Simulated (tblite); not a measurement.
Species: C₅H₁₅NOSi₂.
SMILES with atom numbers: `[CH3:1][O:2][Si@H:3]([NH:4][SiH3:5])[CH:6]1[CH2:7][CH2:8][CH2:9]1` (hydrogens: H10, H11, H12 on C1; H13 on Si3; H14 on N4; H15, H16, H17 on Si5; H18 on C6; H19, H20 on C7; H21, H22 on C8; H23, H24 on C9)

Computed with GFN2-xTB (tblite), gas phase: L-BFGS steps from a force-field or distance-geometry start until the largest atomic force falls under 0.01 eV/Å.

At the end of the run (lengths in Å): Si3–N4 1.736, O2–Si3 1.628, N4–Si5 1.733, C1–O2 1.397, Si5–H16 1.465, Si5–H17 1.462, Si5–H15 1.468, Si3–N4–Si5 130.3°, C1–O2–Si3 128.4°, Si3–C6–C7 114.3°, O2–Si3–N4 110.5°, C1–O2–Si3–N4 62°, O2–Si3–N4–Si5 -167°, O2–Si3–C6–C7 -154°, H23–C9–C6–Si3 16°, H19–C7–C6–Si3 -143°.

**Question.** These geometries were met on the way; a selection of coordinates is given. Order them by energy above the end point, lowest first.
A. Si3–N4 1.685, O2–Si3 1.675, N4–Si5 1.697, C1–O2 1.425, Si5–H16 1.482, Si5–H17 1.479, Si5–H15 1.483, Si3–N4–Si5 111.8°, C1–O2–Si3 118.1°, Si3–C6–C7 117.2°, O2–Si3–N4 102.5°, C1–O2–Si3–N4 78°, O2–Si3–N4–Si5 157°, O2–Si3–C6–C7 -158°, H23–C9–C6–Si3 -29°, H19–C7–C6–Si3 -101°
B. Si3–N4 1.728, O2–Si3 1.642, N4–Si5 1.724, C1–O2 1.411, Si5–H16 1.483, Si5–H17 1.470, Si5–H15 1.475, Si3–N4–Si5 120.3°, C1–O2–Si3 122.3°, Si3–C6–C7 121.2°, O2–Si3–N4 109.2°, C1–O2–Si3–N4 72°, O2–Si3–N4–Si5 162°, O2–Si3–C6–C7 -160°, H23–C9–C6–Si3 -32°, H19–C7–C6–Si3 -99°
C. Si3–N4 1.734, O2–Si3 1.632, N4–Si5 1.730, C1–O2 1.399, Si5–H16 1.463, Si5–H17 1.460, Si5–H15 1.467, Si3–N4–Si5 127.7°, C1–O2–Si3 127.9°, Si3–C6–C7 122.3°, O2–Si3–N4 110.6°, C1–O2–Si3–N4 72°, O2–Si3–N4–Si5 165°, O2–Si3–C6–C7 -164°, H23–C9–C6–Si3 -29°, H19–C7–C6–Si3 -104°
D. Si3–N4 1.747, O2–Si3 1.622, N4–Si5 1.742, C1–O2 1.396, Si5–H16 1.441, Si5–H17 1.452, Si5–H15 1.465, Si3–N4–Si5 113.6°, C1–O2–Si3 121.7°, Si3–C6–C7 120.7°, O2–Si3–N4 103.7°, C1–O2–Si3–N4 75°, O2–Si3–N4–Si5 158°, O2–Si3–C6–C7 -161°, H23–C9–C6–Si3 -32°, H19–C7–C6–Si3 -98°
E. Si3–N4 1.739, O2–Si3 1.625, N4–Si5 1.731, C1–O2 1.391, Si5–H16 1.457, Si5–H17 1.452, Si5–H15 1.461, Si3–N4–Si5 122.6°, C1–O2–Si3 125.1°, Si3–C6–C7 121.2°, O2–Si3–N4 109.9°, C1–O2–Si3–N4 71°, O2–Si3–N4–Si5 164°, O2–Si3–C6–C7 -160°, H23–C9–C6–Si3 -30°, H19–C7–C6–Si3 -102°

**Answer.** C (0.074 eV), E (0.121 eV), B (0.198 eV), D (0.389 eV), A (0.683 eV).

| step | E above end (eV) | rms distance from the end, all atoms (Å) | largest force (eV/Å) | rms shift of all bonds from the end (Å) |
| --- | --- | --- | --- | --- |
| 24 | 0.074 | 0.682 | 0.092 | 0.002 |
| 13 | 0.121 | 0.706 | 0.209 | 0.004 |
| 8 | 0.198 | 0.719 | 0.597 | 0.007 |
| 3 | 0.389 | 0.739 | 0.539 | 0.007 |
| 0 | 0.683 | 0.744 | 2.317 | 0.019 |

Rows stand in the order of the answer.

Cost: the GFN2-xTB geometry optimisation behind this (24 atoms in its input) took 1.9 s of wall time on one thread of Arm Neoverse V1, with a peak memory of 0.18 GiB. The host was shared with other jobs.
